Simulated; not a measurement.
BH4NSe (`NB[SeH]`). Total charge 0; spin multiplicity 1.

Cartesian coordinates in Å:
```
N 0.311 1.066 0.498
B 0.159 -0.253 0.088
Se -1.212 -0.725 -1.226
H 1.007 1.334 1.172
H -0.246 1.834 0.165
H 0.863 -1.105 0.534
H -0.882 -2.152 -1.231
```

Q: List the harmonic frequencies (cm⁻¹, unscaled) at PBE0-D4/def2-TZVP. (Estimate.)

A: the program gave: 265, 273, 513, 567, 588, 729, 875, 912, 1134, 1346, 1639, 2467, 2652, 3621, 3717.

Q: Is this a minimum?

A: Yes, all 15 modes are real.

Q: Give the ideal-gas thermochemistry at 298.15 K and 1 bar (rigid rotor, harmonic oscillator; point group Cs, symmetry number 1).

A: Zero-point energy 127.4 kJ/mol; H(298) − E = 141.8 kJ/mol; entropy 290.2 J/(mol·K), of which translation 167.2, rotation 100.2, vibration 22.8; G(298) − E = 55.3 kJ/mol.

Q: And at 400, 500, 600, 800 and 1000 K?

A: 
| T (K) | H − E (kJ/mol) | S (J/mol/K) | G − E (kJ/mol) |
| --- | --- | --- | --- |
| 400 | 149.8 | 313.0 | 24.6 |
| 500 | 158.7 | 332.8 | -7.7 |
| 600 | 168.4 | 350.6 | -41.9 |
| 800 | 190.0 | 381.5 | -115.2 |
| 1000 | 213.5 | 407.8 | -194.2 |

Q: Rotational constants (cm⁻¹)?

A: 1.419, 0.1217, 0.1121.

Wall times of runs on this molecule (7 atoms): PBE0-D4/def2-TZVP relaxation, 16 s; PBE0-D4/def2-TZVP vibrational analysis, 86 s. They ran on 2 threads of Arm Neoverse V1. The hosts were shared with other jobs. The program was a development build.
